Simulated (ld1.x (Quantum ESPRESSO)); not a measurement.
## Pseudopotential generation for cerium: TM semilocal, PBEsol, scalar-relativistic.

ld1.x (Quantum ESPRESSO) 7.5 input, shortened:

```
&input
   title='Ce', zed=58., rel=1, dft='PBESOL', iswitch=3,
   config='[Xe] 4f1 5d2 6s1 6p0'
 /
 &inputp
   pseudotype=1, tm=.true., lloc=2,
   nlcc=.true., new_core_ps=.true.
 /
4
5S  1  0   2.00   0.00  2.50  2.50  0.0
5P  2  1   6.00   0.00  2.60  2.60  0.0
4F  4  3   1.00   0.00  1.70  1.70  0.0
5D  3  2   2.00   0.00  2.50  2.50  0.0
 &test
   configts(1)='4f1 5s2 5p6 5d2 6s1 6p0'
 /
```

Occupied shells without a wave of their own: 6s. They enter only through the test configuration that unscreens the potential, and ld1.x also counts them in the model core charge.

All-electron outer shells of the reference configuration (PBEsol, scalar-relativistic, ld1.x):

| shell | level (eV) | outermost node (bohr) | outermost maximum (bohr) |
| --- | --- | --- | --- |
| 4p | -209.19 | 0.33 | 0.62 |
| 4d | -108.77 | 0.31 | 0.66 |
| 5s | -39.03 | 0.75 | 1.37 |
| 5p | -21.75 | 0.81 | 1.55 |
| 4f | -3.83 | – | 0.71 |
| 6s | -3.22 | 1.83 | 3.82 |
| 5d | -2.13 | 0.92 | 2.23 |
| 6p | -1.04 | 2.18 | 5.15 |

Q: Does the generator finish with these settings?

A: Yes, a potential is produced.

Q: Estimate the cutoffs (Ry, on a coarse ladder) from which the occupation-weighted sum of valence levels, in a spherical-Bessel basis at the reference potential, stays within 10 and 1 mRy of its value at 400 Ry.

A: 110 Ry and 140 Ry.

Q: Which valence shell sets the plane-wave cutoff?

A: 4f: its level needs 140 Ry to come within 1 mRy, against 30 Ry for 5s.

No test is counted, since the test run did not reproduce the reference configuration.

ld1.x takes every shell without a wave as core, so the model core holds the 6s electrons as well and exchange and correlation see them twice. This cancels in the reference configuration, but the file is broken for other ones, and its errors say nothing about a proper core correction.

The run behind this took 3.9 s of wall time on one thread (processor not recorded).
